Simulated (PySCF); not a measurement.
Screening by computed properties: pick the candidate that meets the target.

All species are isolated and taken at one optimised geometry (atoms past krypton carry core potentials, spin–orbit coupling is left out); the electronic structure was computed with PySCF and density fitting.

Dipoles, sizes and rotational constants follow the conformer. The torsions of the flexible species, by atom-mapped SMILES:
- `[CH2:1]=[C:2]([CH3:3])[CH:4]1[CH2:5][CH2:6]1`: C1–C2–C4–C5 20°
- `[CH2:1]=[C:2]=[C:3]([CH3:4])[CH:5]=[CH2:6]`: C2–C3–C5–C6 180°
- `[CH3:1][O:2][SiH2:3][PH:4][SiH2:5][CH3:6]`: C1–O2–Si3–P4 -57°, O2–Si3–P4–Si5 168°, Si3–P4–Si5–C6 44°
- `[CH3:1][S:2][BH-:3]1[PH2+:4][BH2-:5][PH2+:6]1`: C1–S2–B3–P4 -169°
- `[CH3:1][CH2:2][O:3][SiH2:4][SiH2:5][PH2:6]`: C1–C2–O3–Si4 180°, C2–O3–Si4–Si5 180°, O3–Si4–Si5–P6 179°, H–P6–Si5–Si4 47°, H–P6–Si5–Si4 -47°

(1) Wanted: HOMO energy below -10 eV (CAM-B3LYP/def2-SVPD) and smallest rotational constant below 2.4 GHz (PBE0-D3(BJ)/def2-SVP), at PBE0-D3(BJ)/def2-SVP geometries. Which candidate meets both?
A. `C=C=C(C)C=C`
B. `CC1C=CC=C1`
C. `[O+]#[C-]->[Ag][Br]`
D. `C[Si](Cl)(Cl)Cl`
E. `CC(C1CC1)=C`

(2) Wanted: lowest singlet excitation below 5.3 eV (TDDFT CAM-B3LYP/def2-SVPD) and static isotropic polarisability above 80 au (CAM-B3LYP/def2-SVPD), at PBE0-D3(BJ)/def2-SVP geometries. Which candidate meets both?
A. `C[Si](Cl)(Cl)Cl`
B. `C=C(C)C1CC1`
C. `[O+]#[C-]->[Ag][Br]`
D. `CO[SiH2]P[SiH2]C`
E. `C=C=C(C)C=C`
F. `CS[BH-]1[PH2+][BH2-][PH2+]1`

(3) Wanted: dipole moment above 0.7 D (CAM-B3LYP/def2-SVPD) and electronic spatial extent ⟨r²⟩ about the centre of nuclear charge above 1800 bohr² (CAM-B3LYP/def2-SVPD), at PBE0-D3(BJ)/def2-SVP geometries. Which candidate meets both?
A. `C[Si](Cl)(Cl)Cl`
B. `C=C(C)C1CC1`
C. `C=C=C(C)C=C`
D. `CO[SiH2]P[SiH2]C`
E. `CCO[SiH2][SiH2]P`

(4) Wanted: lowest triplet excitation (Tamm–Dancoff) between 4.6 eV and 5 eV (TDA CAM-B3LYP/def2-SVPD) and HOMO–LUMO gap below 9.2 eV (CAM-B3LYP/def2-SVPD), at PBE0-D3(BJ)/def2-SVP geometries. Which candidate meets both?
A. `[PH2+]1[BH2-][PH2+][BH-]1SC`
B. `C=C(C)C1CC1`
C. `CCO[SiH2][SiH2]P`
D. `C[Si](Cl)(Cl)Cl`
E. `CO[SiH2]P[SiH2]C`

Answers

(1) D. Computed values:
```
            species  HOMO energy  smallest rotational constant
    C[Si](Cl)(Cl)Cl    -10.61 eV                     1.296 GHz
[O+]#[C-]->[Ag][Br]     -8.52 eV                     0.848 GHz
        CC(C1CC1)=C     -8.26 eV                     2.161 GHz
        C=C=C(C)C=C     -7.80 eV                     1.769 GHz
         CC1C=CC=C1     -7.60 eV                     2.618 GHz
```

(2) F. Computed values:
| species | lowest singlet excitation | static isotropic polarisability |
| --- | --- | --- |
| [O+]#[C-]->[Ag][Br] | 4.32 eV | 66.0 au |
| CS[BH-]1[PH2+][BH2-][PH2+]1 | 5.08 eV | 117.6 au |
| C=C=C(C)C=C | 5.44 eV | 82.1 au |
| CO[SiH2]P[SiH2]C | 6.11 eV | 111.7 au |
| C=C(C)C1CC1 | 6.86 eV | 71.1 au |
| C[Si](Cl)(Cl)Cl | 7.79 eV | 76.3 au |

(3) E. Computed values:
| species | dipole moment | electronic spatial extent ⟨r²⟩ about the centre of nuclear charge |
| --- | --- | --- |
| C=C=C(C)C=C | 0.31 D | 707 bohr² |
| C=C(C)C1CC1 | 0.57 D | 641 bohr² |
| CO[SiH2]P[SiH2]C | 0.76 D | 1578 bohr² |
| CCO[SiH2][SiH2]P | 1.65 D | 2070 bohr² |
| C[Si](Cl)(Cl)Cl | 2.12 D | 1017 bohr² |

(4) A. Computed values:
```csv
species,lowest triplet excitation (Tamm–Dancoff),HOMO–LUMO gap
C=C(C)C1CC1,4.26 eV,9.63 eV
[PH2+]1[BH2-][PH2+][BH-]1SC,4.89 eV,7.77 eV
CCO[SiH2][SiH2]P,5.29 eV,9.08 eV
CO[SiH2]P[SiH2]C,5.40 eV,9.27 eV
C[Si](Cl)(Cl)Cl,7.34 eV,11.14 eV
```

Wall times: PBE0-D3(BJ)/def2-SVP geometry optimisation (5 runs, 4 to 16 atoms), 50 to 97 s each; TDDFT CAM-B3LYP/def2-SVPD (8 runs, 4 to 17 atoms), 25 s to 4 min each. They ran on one thread of Intel Xeon Platinum 8488C (where recorded). This isn't a like-for-like benchmark. Some hosts were shared with other jobs.
